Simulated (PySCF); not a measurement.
## MP2, SCS-MP2 and SOS-MP2 from spin components

System: sulfur dioxide (O₂S), singlet, geometry from GFN2-xTB. Level: MP2/cc-pVDZ run with PySCF. Sums are taken with unrounded values, so a last digit can differ.

Input for PySCF:
```python
from pyscf import gto, scf, mp

mol = gto.M(
    atom='''
S     0.013936   -0.004006    0.377829
O    -0.033217    1.222429   -0.364198
O     0.005345   -1.214416   -0.391460
''',
    basis='cc-pvdz',
    charge=0,
    spin=0,
    verbose=4,
)

mf = scf.RHF(mol)
mf.kernel()

pt = mp.MP2(mf, frozen=7)
pt.kernel()
print('E(MP2) = %.10f' % pt.e_tot)
mf.analyze()
```

It gave an SCF energy of -547.179183 Eh, a same-spin correlation energy of -0.144431 Eh and an opposite-spin one of -0.372902 Eh.

Q: Work out the MP2, SCS-MP2 (6/5 and 1/3) and SOS-MP2 (1.3 and 0) correlation and total energies.

A: MP2: -0.372902 + (-0.144431) = -0.517333 Eh, total -547.696516 Eh, as the program printed. SCS-MP2: 1.2 × (-0.372902) + (-0.144431)/3 = -0.495626 Eh, total -547.674809 Eh. SOS-MP2: 1.3 × (-0.372902) = -0.484772 Eh, total -547.663956 Eh. Opposite spins carry 72 % of the MP2 correlation; same-spin pairs are already kept apart by exchange.
